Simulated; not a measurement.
Es XCIV, configuration [He] 2s2 2p2 (the NIST ground configuration). Method: non-relativistic Kohn-Sham, TPSS, spin-polarised, spherical densities, point nucleus; open shells are filled with parallel spins first (spin-orbit coupling, left out, can overturn this in heavy ions); meta-GGA in the generalised Kohn-Sham scheme; relativity is left out, which matters for an element this heavy; computed with a radial shooting solver on a logarithmic mesh with Libxc functionals.

Normalised radial functions P(r) = r R(r), r in bohr:

| r | 1s up | 2s down | 2p up |
|---|---|---|---|
| 0.000973 | 1.7333 | 0.5987 | 0.0172 |
| 0.00134 | 2.3019 | 0.7942 | 0.0320 |
| 0.00186 | 3.0351 | 1.0449 | 0.0600 |
| 0.002562 | 3.8994 | 1.3369 | 0.1099 |
| 0.003528 | 4.8805 | 1.6595 | 0.1988 |
| 0.004897 | 5.9170 | 1.9770 | 0.3581 |
| 0.006744 | 6.7891 | 2.1875 | 0.6201 |
| 0.009287 | 7.2728 | 2.1599 | 1.0380 |
| 0.01289 | 7.0743 | 1.6923 | 1.6765 |
| 0.01775 | 6.0335 | 0.6401 | 2.5073 |
| 0.02465 | 4.2507 | -1.0416 | 3.4548 |
| 0.03394 | 2.3489 | -2.8865 | 4.1752 |
| 0.04674 | 0.9219 | -4.1439 | 4.2660 |
| 0.06489 | 0.2167 | -4.0324 | 3.4314 |
| 0.08936 | 0.0273 | -2.6414 | 2.0099 |
| 0.1231 | 0.0014 | -1.0706 | 0.7592 |
| 0.1708 | 0.0000 | -0.2201 | 0.1494 |
| 0.2352 | 0.0000 | -0.0198 | 0.0131 |
| 0.3266 | 0.0000 | -0.0005 | 0.0003 |
| 0.4497 | 0.0000 | 0.0000 | 0.0000 |

1s up: eigenvalue -128793 eV, 0 radial nodes, <r> = 0.0152 bohr, 90 % of the charge inside 0.0271 bohr. 2s down: eigenvalue -30883 eV, 1 radial node at r = 0.0204 bohr, <r> = 0.0620 bohr, 90 % of the charge inside 0.0944 bohr. 2p up: eigenvalue -30663 eV, 0 radial nodes, <r> = 0.0519 bohr, 90 % of the charge inside 0.0831 bohr.

Run time: the run behind this needed 0.06 s of wall time on one thread (processor not recorded).
